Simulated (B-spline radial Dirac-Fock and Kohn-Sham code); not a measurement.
Model: relaxed Dirac-Fock hole states (ΔSCF) with Breit and QED corrections and a finite nucleus. Program: a B-spline atomic structure program. Correlation energy is missing from these numbers.

Q: Identify the element and charge state from the binding energies below (tabulated ground configuration; the least bound level is included).

| level | binding energy (eV) |
| --- | --- |
| L1 | 25485.6 |
| L2 | 24659.1 |
| L3 | 20661.9 |
| M1 | 8680.3 |
| M5 | 6600.9 |
| N2 | 3887.3 |
| N4,5 | 3296.9 |

A: Np⁵⁵⁺: Z = 93 with 38 electrons, [Kr] 4d2.

Values without a named source are computed, but for edge energies of neutral atoms, which are taken from tables.
